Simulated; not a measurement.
Results of a calculation; reference values are marked as such.
How relativity changes the ionisation of the radium ion Ra3+ ([Hg] 6p5) to Ra4+ ([Hg] 6p4). Spin-unpolarised spherical Kohn-Sham, BLYP, point nucleus unless stated (finite: rms radius 5.7211 fm), a radial shooting solver on a logarithmic mesh with Libxc functionals. A level marked "c x" has the speed of light scaled by that factor and shares open shells by 2j + 1; other Dirac levels either fill j = l - 1/2 first or share by 2j + 1.

| level | E(Ra3+) (hartree) | E(Ra4+) (hartree) | IE (eV) | HOMO | <r> HOMO (bohr) |
|---|---|---|---|---|---|
| non-rel. | -23097.3679 | -23095.7714 | 43.444 | 6p | 2.055 |
| scalar-rel. | -24973.6917 | -24972.0657 | 44.244 | 6p | 2.000 |
| scalar-rel., finite nucleus | -24962.3209 | -24960.6948 | 44.250 | 6p | 2.000 |
| Dirac, 2j+1 shares | -25049.6717 | -25048.0300 | 44.672 | 6p3/2 | 2.064 |
| Dirac, low j first | -25049.7481 | -25048.1943 | 42.281 | 6p3/2 | 2.067 |
| Dirac, 2j+1 shares, finite nucleus | -25038.1113 | -25036.4695 | 44.676 | 6p3/2 | 2.063 |
| Dirac, c x 1.25 | -24235.5954 | -24233.9736 | 44.131 | 6p3/2 | 2.058 |
| Dirac, c x 2 | -23505.2547 | -23503.6494 | 43.683 | 6p3/2 | 2.056 |
| Dirac, c x 10 | -23112.9290 | -23111.3321 | 43.453 | 6p3/2 | 2.055 |

NIST Atomic Spectra Database: 41 eV (theoretical). The relativistic part of the total energy of Ra3+ is -1941 hartree (Dirac, 2j+1 shares, finite nucleus), 8.4 % of the non-relativistic value. Spin polarisation and multiplet splitting of open shells are left out at every level.

Beside tabulated values, note that relativity, absent from the non-relativistic runs, is large for the heavy elements, and spin-unpolarised runs miss the spin-polarisation part of the exchange energy of open shells, and scalar-relativistic runs lack spin-orbit coupling.

Timing: 18 timed runs behind this took 0.13 to 0.23 s of wall time each (median 0.2 s), on one thread (processor not recorded).
